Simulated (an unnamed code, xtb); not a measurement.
**C6H6ClNS: 10 structures ranked**

10 gas-phase structures of C6H6ClNS, from a drawn sample of its isomers (lower ones may exist). Each was relaxed with GFN2-xTB; where two conformers were screened, the lower at r2SCAN-D4/def2-SVP is listed:

A. `Clc1scnc1C1CC1`, a singlet
B. `Nc1ccc(Cl)c(S)c1`, a singlet
C. `Nc1cc(S)ccc1Cl`, a singlet
D. `C=C(Cl)Cc1cscn1`, a singlet
E. `CSc1ccc(Cl)nc1`, a singlet
F. `CC(=S)n1cccc1Cl`, a singlet
G. `C=C(C)c1sncc1Cl`, a singlet
H. `Clc1cnsc1C1CC1`, a singlet
I. `SCc1ccnc(Cl)c1`, a singlet
J. `C/C(=C/Cl)c1nccs1`, a singlet

**Question.** Which do you expect lowest at r2SCAN-D4/def2-SVP, and how would the others follow?

**Answer.** Calculated order at r2SCAN-D4/def2-SVP: C (0.000), B (0.033), I (0.378), E (0.437), J (0.813), F (1.037), D (1.127), G (1.318), A (1.323), H (1.552) eV. Less than 1 kcal/mol parts C and B; G and A, so the order within those pairs means little.

Energies above the lowest of each column, in eV; the last columns are at B3LYP-D3(BJ)/def2-SVP geometries and were run for some of them only (a dash: not run or not comparable):

```csv
structure,GFN2-xTB,HF/STO-3G,r2SCAN-D4/def2-SVP,B3LYP-D3(BJ)/def2-SVP,CCSD(T)/def2-SVP + ΔMP2/def2-TZVPP
C,0.000,0.248,0.000,0.000,0.000
B,0.011,0.290,0.033,0.029,0.044
I,0.092,0.273,0.378,0.278,0.245
E,0.190,0.000,0.437,0.381,0.328
J,0.461,0.886,0.813,0.813,–
F,0.121,1.468,1.037,–,–
D,0.707,0.959,1.127,–,–
G,0.639,1.171,1.318,–,–
A,0.564,0.802,1.323,–,–
H,0.556,0.991,1.552,–,–
```

CCSD(T)/def2-SVP + ΔMP2/def2-TZVPP puts C lowest of those it was run on; HF/STO-3G picks E. Some further structures that were screened fall inside this span and aren't listed. Flexible structures stand in one conformer each, not always the lowest. Frequencies (GFN2-xTB) were run for B, C, E, I alone. ΔMP2 is the change of the MP2 energy from the smaller to the larger basis.

Over these structures GFN2-xTB departs from r2SCAN-D4/def2-SVP by 0.296 eV on average once a common shift is removed. The r2SCAN-D4/def2-SVP energy: about 3.3 s on a shared host (unnamed code).

Hardware for the timed runs behind this: 4 threads of Arm Neoverse V1. The machines were shared, and the unnamed code was a development build.
